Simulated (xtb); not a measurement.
Cl₂Se, triplet, at a GFN2-xTB geometry (a higher spin typed on purpose: for a closed-shell molecule this is an excited state).

xtb was given this input:
```
$ xtb mol.xyz --gfn 1 --uhf 2 --json

# file mol.xyz
3

Se     0.09038564     0.10880543     0.81783642
Cl     0.97674330     1.18139250    -0.74251873
Cl    -1.15751457    -1.39900335    -0.89315413
```

### Question
Give the dipole moment at the level GFN1-xTB in xtb 6.7.1.

### Answer
3.75 D

### Question
What is the computed partial charges in atom order (GFN1-xTB)?

### Answer
Se1 0.23, Cl2 0.06, Cl3 -0.29
